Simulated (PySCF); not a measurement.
C6H9NSi.
Structure used (GFN2-xTB), in Å, numbered top down from 1:
```xyz
17
C6H9NSi angstrom
C      1.887    1.477    0.936
C      1.127    0.625    0.234
C      1.309    0.587   -1.170
N      1.499    0.548   -2.301
C      0.187   -0.319    0.845
Si    -0.166   -2.027    0.059
C     -1.250   -0.506    0.299
C     -1.740    0.373   -0.827
H      2.599    2.127    0.458
H      1.813    1.535    2.008
H      0.229   -0.256    1.929
H      0.406   -2.276   -1.246
H     -0.316   -3.133    0.988
H     -1.973   -0.541    1.109
H     -1.791    1.414   -0.504
H     -2.739    0.065   -1.132
H     -1.089    0.319   -1.695
```

Computed with CAM-B3LYP/def2-SVPD in PySCF (dipole) on a GFN2-xTB geometry, gas phase.

Masses are those of the commonest isotopes; rigid-rotor values at the optimised geometry. The values belong to one conformer with, in the numbering `[CH2:1]=[C:2]([C:3]#[N:4])[C@@H:5]1[SiH2:6][C@@H:7]1[CH3:8]`, C1–C2–C5–Si6 -147°.

**Question.** What are A, B and C (cm⁻¹)?

**Answer.** Ia = 225.19, Ib = 367.86, Ic = 398.50 u·Å²; 505379 MHz·u·Å²/I gives 2244, 1374 and 1268 MHz, that is A = 0.07486, B = 0.04583, C = 0.04230 cm⁻¹.

**Question.** What kind of rotor is it?

**Answer.** An asymmetric top. Ray's parameter κ = (2B − A − C)/(A − C) = -0.784; −1 is the prolate and +1 the oblate limit.

**Question.** Is it planar, by Δ = Ic − Ia − Ib?

**Answer.** Not planar: Δ = Ic − Ia − Ib = -194.55 u·Å². For a rigid frame Δ = −2 Σ m c², so Σ m c² = 97.27 u·Å² lies off the ab plane: 19.20 from hydrogen and 78.07 from heavier atoms. The atom farthest from that plane is 2.42 Å away.

**Question.** List the rotational levels J(Ka,Kc) to J = 4 (K).

**Answer.** Above 0(0,0), as E/k:
J = 1: 1(0,1) 0.127, 1(1,1) 0.169, 1(1,0) 0.174
J = 2: 2(0,2) 0.380, 2(1,2) 0.417, 2(1,1) 0.432, 2(2,1) 0.558, 2(2,0) 0.558
J = 3: 3(0,3) 0.759, 3(1,3) 0.790, 3(1,2) 0.820, 3(2,2) 0.938, 3(2,1) 0.940, 3(3,1) 1.160, 3(3,0) 1.160
J = 4: 4(0,4) 1.262, 4(1,4) 1.286, 4(1,3) 1.336, 4(2,3) 1.445, 4(2,2) 1.451, 4(3,2) 1.668, 4(3,1) 1.668, 4(4,1) 1.977, 4(4,0) 1.977

**Question.** Predict some low-J microwave lines.

**Answer.** The dipole components are |μa| = 1.91 D, |μb| = 3.03 D, |μc| = 1.07 D. Intensities carry the squares of the components, which stand as 0.40 : 1.00 : 0.12 (a : b : c). Some lines, for components of 0.1 D or more:

```
type  branch         J(Ka,Kc)    MHz  lower level (cm⁻¹)
   c       Q  2(1,2) ← 2(0,2)    774               0.264
   b       Q  3(1,2) ← 3(0,3)   1279               0.527
   b       Q  4(1,3) ← 4(0,4)   1557               0.877
   a       R  2(1,2) ← 1(1,1)   5178               0.117
   b       R  2(1,2) ← 1(0,1)   6049               0.088
   c       R  2(2,0) ← 1(1,0)   8010               0.121
   b       R  3(1,3) ← 2(0,2)   8536               0.264
   c       R  3(1,2) ← 2(0,2)   9169               0.264
   a       R  4(1,4) ← 3(1,3)  10340               0.549
   c       R  4(2,3) ← 3(1,3)  13653               0.549
```

**Question.** Estimate the classical rotational partition function at 50 K, 100 K and 500 K.

**Answer.** Point group C1, symmetry number σ = 1; q = (√π/σ)·√((kT/h)³/(ABC)), k/h = 20836.6 MHz/K: 30100 at 50 K, 85300 at 100 K, 953000 at 500 K.

No GFN2-xTB frequencies stand behind this structure, so it isn't proved a minimum. Constants of a rigid frame at the computed geometry: no zero-point averaging, no centrifugal distortion. A rigid rotor knows nothing of internal rotation, which can split or shift real lines. Quadrupole hyperfine structure (14N) is left out.

Run time: the TDDFT CAM-B3LYP/def2-SVPD run behind this (17 atoms in its input) needed 1.7 min of wall time on one thread (processor not recorded).
